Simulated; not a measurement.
All-electron atom: the gadolinium ion Gd3+ in [Xe] 4f7. Calculated with a radial shooting solver on a logarithmic mesh with Libxc functionals: Dirac Kohn-Sham, LDA (Slater exchange, Perdew-Wang correlation), spin-unpolarised, spherical densities, finite nucleus; open shells are shared between the two j in proportion to 2j + 1; Fermi nuclear charge, rms radius 5.1569 fm.

Unscreened Slater integrals over Kohn-Sham orbitals (hartree). Large and small components are both included.

\begin{tabular}{lr}
integral & value \\ \hline
F0(4f7/2,4f7/2) & 1.0883 \\
F2(4f7/2,4f7/2) & 0.51049 \\
F4(4f7/2,4f7/2) & 0.31888 \\
F6(4f7/2,4f7/2) & 0.22901 \\
F0(4f7/2,4f5/2) & 1.0950 \\
F2(4f7/2,4f5/2) & 0.51388 \\
F4(4f7/2,4f5/2) & 0.32105 \\
G2(4f7/2,4f5/2) & 0.51276 \\
G4(4f7/2,4f5/2) & 0.32039 \\
G6(4f7/2,4f5/2) & 0.23011 \\
F0(4f7/2,5p3/2) & 0.69248 \\
F2(4f7/2,5p3/2) & 0.24033 \\
G2(4f7/2,5p3/2) & 0.12630 \\
G4(4f7/2,5p3/2) & 0.097461 \\
F0(4f7/2,5p1/2) & 0.72518 \\
G4(4f7/2,5p1/2) & 0.11112 \\
F0(4f5/2,4f5/2) & 1.1018 \\
F2(4f5/2,4f5/2) & 0.51738 \\
F4(4f5/2,4f5/2) & 0.32330 \\
F0(4f5/2,5p3/2) & 0.69418 \\
F2(4f5/2,5p3/2) & 0.23870 \\
G2(4f5/2,5p3/2) & 0.12366 \\
G4(4f5/2,5p3/2) & 0.095737 \\
F0(4f5/2,5p1/2) & 0.72711 \\
G2(4f5/2,5p1/2) & 0.14299 \\
F0(5p3/2,5p3/2) & 0.57864 \\
F2(5p3/2,5p3/2) & 0.31247 \\
F0(5p3/2,5p1/2) & 0.59463 \\
G2(5p3/2,5p1/2) & 0.31772 \\
F0(5p1/2,5p1/2) & 0.61254 \\
\end{tabular}

Timing: the calculation behind this needed 0.21 s (wall time) on one thread (processor not recorded).
